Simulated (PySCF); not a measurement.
C$_{2}$H$_{6}$O$_{2}$, triplet, at the geometry of the source list (a higher spin typed on purpose: for a closed-shell molecule this is an excited state); DF-MP2/cc-pVDZ (PySCF).

A correct input:

Input for PySCF:
```python
from pyscf import gto, scf, mp

mol = gto.M(
    atom='''
O     1.29960000   -0.69660000    0.16410000
C     0.55160000    0.48000000   -0.07610000
C    -0.89390000    0.05550000   -0.33710000
O    -1.45000000   -0.59730000    0.77380000
H     2.21620000   -0.45950000    0.33540000
H     0.58640000    1.14150000    0.80040000
H     0.93940000    1.02260000   -0.94880000
H    -1.51130000    0.93510000   -0.52790000
H    -0.91630000   -0.59930000   -1.22010000
H    -0.82160000   -1.28210000    1.03630000
''',
    basis='cc-pvdz',
    spin=2,
    verbose=4,
)

mf = scf.UHF(mol)
mf = mf.density_fit(auxbasis='def2-universal-jkfit')
mf.kernel()

pt = mp.MP2(mf, frozen=4)
pt.kernel()
print('E(MP2) = %.10f' % pt.e_tot)
```

It converges to -229.31143 Eh.

Edit:
```diff
-pt = mp.MP2(mf, frozen=4)
+pt = mp.MP2(mf)
 pt.kernel()
```

### Question
Predict the outcome of the edited job.

### Answer
frozen was left out, so core electrons are correlated in a valence basis. The run ends without an error, but with the wrong result: -229.32113 Eh against -229.31143 Eh for the correct input (-6.09 kcal/mol). Signs: MP2 correlation energy -0.7170 Eh in place of -0.7073 Eh.

Edit:
```diff
-pt = mp.MP2(mf, frozen=4)
+pt = mp.MP2(mf, frozen=[1, 2, 3, 4])
 pt.kernel()
```

### Question
What does the program do after this edit?

### Answer
The frozen orbitals were listed from 1, but PySCF counts from 0. The run ends without an error, but with the wrong result: -229.25256 Eh against -229.31143 Eh for the correct input (36.94 kcal/mol). Signs: MP2 correlation energy -0.6484 Eh in place of -0.7073 Eh.

Edit:
```diff
-pt = mp.MP2(mf, frozen=4)
+pt = mp.MP2(mf)
 pt.kernel()
+pt.frozen = 4
 print('E(MP2) = %.10f' % pt.e_tot)
```

### Question
What happens when this is run?

### Answer
frozen was set behind kernel(). The run ends without an error, but with the wrong result: -229.32113 Eh against -229.31143 Eh for the correct input (-6.09 kcal/mol). Signs: MP2 correlation energy -0.7170 Eh in place of -0.7073 Eh.

Edit:
```diff
-pt = mp.MP2(mf, frozen=4)
-pt.kernel()
+pt = mp.MP2(mf)
+pt.kernel(4)
 print('E(MP2) = %.10f' % pt.e_tot)
```

### Question
What happens when this is run?

### Answer
The core count was passed to kernel() in place of the constructor. The run ends without an error, but with the wrong result: -229.32113 Eh against -229.31143 Eh for the correct input (-6.09 kcal/mol). Signs: MP2 correlation energy -0.7170 Eh in place of -0.7073 Eh.
